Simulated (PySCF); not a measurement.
Field gradients from PBE0/pcSseg-1 densities (PySCF, non-relativistic) at GFN2-xTB geometries, isolated species, one conformer each; χzz is the principal value of largest magnitude, with Q(14N) = 0.02044 b, Q(17O) = −0.0256 b, Q(35Cl) = −0.0817 b. GFN2-xTB bond lengths can be off by several hundredths of an ångström, more for odd bonds, and the gradients follow them. With a basis this small, the couplings can be 20 % off.

Question: Rank these 14N sites by the size of the quadrupole coupling, smallest first.
A. The ammonium nitrogen of `C[NH2+]C(C)C`
B. N4 (pyridine-type nitrogen) in `[CH3:1][n:2]1[cH:3][n:4][c:5]([CH:6]=[O:7])[n:8]1`
C. The ammonium nitrogen of `CCC[NH2+]C`
D. The sulfonyl-bound nitrogen of `CS(=O)(=O)NS(=O)(=O)C(F)(F)F`
E. N5 (pyridine-type nitrogen) in `[F:1][c:2]1[n:3][cH:4][n:5][n:6]1-[c:7]1[cH:8][cH:9][cH:10][cH:11][cH:12]1`
F. The pyridine-type nitrogen of `C[P@](=O)(O)c1ccncc1`

Answer: C (0.196 MHz), A (0.231 MHz), B (4.655 MHz), E (4.993 MHz), D (5.416 MHz), F (5.679 MHz).

These 17O couplings (χzz in MHz, η) are listed in rising order: (-9.162, 0.82); (-7.728, 0.27); (-4.660, 0.31); (12.59, 0.55). Assign them to: O3 (sulfonyl oxygen) in `[CH3:1][S:2](=[O:3])(=[O:4])[NH:5][S:6](=[O:7])(=[O:8])[C:9]([F:10])([F:11])[F:12]`; O4 (hydroxyl oxygen) in `[CH3:1][P@:2](=[O:3])([OH:4])[c:5]1[cH:6][cH:7][n:8][cH:9][cH:10]1`; O3 (phosphoryl oxygen) in `[CH3:1][P@@:2](=[O:3])([OH:4])[c:5]1[cH:6][cH:7][cH:8][n:9][cH:10]1`; the aldehyde oxygen of `Cn1cnc(C=O)n1`.

-9.162 MHz, η 0.82: O4 (hydroxyl oxygen) in `[CH3:1][P@:2](=[O:3])([OH:4])[c:5]1[cH:6][cH:7][n:8][cH:9][cH:10]1`; -7.728 MHz, η 0.27: O3 (sulfonyl oxygen) in `[CH3:1][S:2](=[O:3])(=[O:4])[NH:5][S:6](=[O:7])(=[O:8])[C:9]([F:10])([F:11])[F:12]`; -4.660 MHz, η 0.31: O3 (phosphoryl oxygen) in `[CH3:1][P@@:2](=[O:3])([OH:4])[c:5]1[cH:6][cH:7][cH:8][n:9][cH:10]1`; 12.59 MHz, η 0.55: the aldehyde oxygen of `Cn1cnc(C=O)n1`.

These 35Cl couplings (χzz in MHz, η) are listed in rising order: (-76.10, 0.04); (-63.31, 0.29); (-38.26, 0.01). Assign them to: Cl3 (chlorine bonded to C) in `[O:1]=[C:2]([Cl:3])/[CH:4]=[C:5](/[F:6])[Cl:7]`; the silicon-bound chlorine of `CCC[Si@@H](Cl)C(C)C`; the chlorine on a fluorinated carbon of `COC(C)(C)C(F)(F)Cl`.

-76.10 MHz, η 0.04: the chlorine on a fluorinated carbon of `COC(C)(C)C(F)(F)Cl`; -63.31 MHz, η 0.29: Cl3 (chlorine bonded to C) in `[O:1]=[C:2]([Cl:3])/[CH:4]=[C:5](/[F:6])[Cl:7]`; -38.26 MHz, η 0.01: the silicon-bound chlorine of `CCC[Si@@H](Cl)C(C)C`.

All sites together:

```tsv
nucleus	site	Vzz (au)	η	χzz (MHz)
14N	N5 (pyridine-type nitrogen) in [F:1][c:2]1[n:3][cH:4][n:5][n:6]1-[c:7]1[cH:8][cH:9][cH:10][cH:11][cH:12]1	-1.040	0.80	-4.993
14N	N4 (pyridine-type nitrogen) in [CH3:1][n:2]1[cH:3][n:4][c:5]([CH:6]=[O:7])[n:8]1	-0.969	0.17	-4.655
14N	the ammonium nitrogen of C[NH2+]C(C)C	0.048	0.77	0.231
14N	the pyridine-type nitrogen of C[P@](=O)(O)c1ccncc1	-1.182	0.43	-5.679
14N	the ammonium nitrogen of CCC[NH2+]C	0.041	0.23	0.196
14N	the sulfonyl-bound nitrogen of CS(=O)(=O)NS(=O)(=O)C(F)(F)F	-1.128	0.19	-5.416
17O	O3 (sulfonyl oxygen) in [CH3:1][S:2](=[O:3])(=[O:4])[NH:5][S:6](=[O:7])(=[O:8])[C:9]([F:10])([F:11])[F:12]	1.285	0.27	-7.728
17O	O4 (hydroxyl oxygen) in [CH3:1][P@:2](=[O:3])([OH:4])[c:5]1[cH:6][cH:7][n:8][cH:9][cH:10]1	1.523	0.82	-9.162
17O	O3 (phosphoryl oxygen) in [CH3:1][P@@:2](=[O:3])([OH:4])[c:5]1[cH:6][cH:7][cH:8][n:9][cH:10]1	0.775	0.31	-4.660
17O	the aldehyde oxygen of Cn1cnc(C=O)n1	-2.093	0.55	12.59
35Cl	Cl3 (chlorine bonded to C) in [O:1]=[C:2]([Cl:3])/[CH:4]=[C:5](/[F:6])[Cl:7]	3.298	0.29	-63.31
35Cl	the silicon-bound chlorine of CCC[Si@@H](Cl)C(C)C	1.993	0.01	-38.26
35Cl	the chlorine on a fluorinated carbon of COC(C)(C)C(F)(F)Cl	3.964	0.04	-76.10
```

Run times: 10 timed runs behind this (PBE0/pcSseg-1 NMR shielding; inputs of 8 to 23 atoms) took 11 s to 2.4 min of wall time each (median 42 s), on one thread of various Arm Neoverse and Intel Xeon processors (where recorded). Some hosts were shared, so the times are rough.
